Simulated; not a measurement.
The polonium ion Po1.25+, configuration [Hg] 6p(up 2.5, down 0.25) (fractional occupations, a model configuration). All-electron calculation, scalar-relativistic Kohn-Sham, PBE, spin-polarised, spherical densities, finite nucleus; Fermi nuclear charge, rms radius 5.5628 fm. Program: a radial shooting solver on a logarithmic mesh with Libxc functionals.

Normalised radial functions P(r) = r R(r), r in bohr:

| r | 5p down | 6s up | 6s down |
|---|---|---|---|
| 0.002735 | 0.0170 | 0.0732 | 0.0747 |
| 0.003158 | 0.0214 | 0.0783 | 0.0799 |
| 0.003677 | 0.0273 | 0.0833 | 0.0850 |
| 0.00428 | 0.0346 | 0.0876 | 0.0894 |
| 0.004983 | 0.0438 | 0.0909 | 0.0927 |
| 0.005801 | 0.0553 | 0.0926 | 0.0945 |
| 0.006753 | 0.0694 | 0.0923 | 0.0942 |
| 0.007862 | 0.0867 | 0.0893 | 0.0911 |
| 0.009152 | 0.1074 | 0.0829 | 0.0846 |
| 0.01065 | 0.1319 | 0.0725 | 0.0740 |
| 0.0124 | 0.1602 | 0.0575 | 0.0587 |
| 0.01444 | 0.1920 | 0.0375 | 0.0383 |
| 0.01681 | 0.2264 | 0.0125 | 0.0127 |
| 0.01957 | 0.2617 | -0.0169 | -0.0172 |
| 0.02278 | 0.2951 | -0.0492 | -0.0502 |
| 0.02652 | 0.3222 | -0.0821 | -0.0837 |
| 0.03088 | 0.3377 | -0.1117 | -0.1140 |
| 0.03595 | 0.3347 | -0.1335 | -0.1362 |
| 0.04185 | 0.3058 | -0.1418 | -0.1447 |
| 0.04872 | 0.2447 | -0.1316 | -0.1343 |
| 0.05671 | 0.1478 | -0.0991 | -0.1011 |
| 0.06602 | 0.0173 | -0.0443 | -0.0452 |
| 0.07625 | -0.1277 | 0.0236 | 0.0241 |
| 0.08877 | -0.2830 | 0.1009 | 0.1030 |
| 0.1033 | -0.4102 | 0.1667 | 0.1701 |
| 0.1203 | -0.4726 | 0.2000 | 0.2041 |
| 0.1401 | -0.4371 | 0.1830 | 0.1867 |
| 0.163 | -0.2870 | 0.1083 | 0.1105 |
| 0.1898 | -0.0359 | -0.0129 | -0.0132 |
| 0.221 | 0.2655 | -0.1490 | -0.1521 |
| 0.2572 | 0.5355 | -0.2540 | -0.2592 |
| 0.2995 | 0.6824 | -0.2822 | -0.2878 |
| 0.3486 | 0.6368 | -0.2082 | -0.2122 |
| 0.4059 | 0.3819 | -0.0425 | -0.0429 |
| 0.4725 | -0.0336 | 0.1667 | 0.1705 |
| 0.55 | -0.5085 | 0.3474 | 0.3547 |
| 0.6403 | -0.9234 | 0.4294 | 0.4378 |
| 0.7455 | -1.1814 | 0.3713 | 0.3776 |
| 0.8678 | -1.2386 | 0.1763 | 0.1775 |
| 1.01 | -1.1147 | -0.1084 | -0.1138 |
| 1.176 | -0.8768 | -0.4098 | -0.4208 |
| 1.369 | -0.6065 | -0.6564 | -0.6696 |
| 1.594 | -0.3687 | -0.8007 | -0.8108 |
| 1.841 | -0.2032 | -0.8293 | -0.8319 |
| 2.143 | -0.0941 | -0.7582 | -0.7522 |
| 2.495 | -0.0371 | -0.6155 | -0.6050 |
| 2.904 | -0.0122 | -0.4435 | -0.4344 |
| 3.381 | -0.0033 | -0.2819 | -0.2773 |
| 3.936 | -0.0007 | -0.1568 | -0.1560 |
| 4.582 | -0.0001 | -0.0757 | -0.0762 |
| 5.335 | 0.0000 | -0.0311 | -0.0317 |
| 6.211 | 0.0000 | -0.0106 | -0.0110 |
| 7.23 | 0.0000 | -0.0029 | -0.0031 |
| 8.417 | 0.0000 | -0.0006 | -0.0007 |

5p down: eigenvalue -116.96 eV, 3 radial nodes at r = 0.0672, 0.193, 0.467 bohr, <r> = 0.920 bohr, 90 % of the charge inside 1.32 bohr. 6s up: eigenvalue -27.718 eV, 5 radial nodes at r = 0.0180, 0.0727, 0.187, 0.419, 0.957 bohr, <r> = 2.01 bohr, 90 % of the charge inside 2.90 bohr. 6s down: eigenvalue -26.279 eV, 5 radial nodes at r = 0.0180, 0.0727, 0.187, 0.419, 0.955 bohr, <r> = 2.00 bohr, 90 % of the charge inside 2.89 bohr.

Run time: the run behind this took 0.4 s on one thread of Arm Neoverse N1. The host was shared with other jobs.
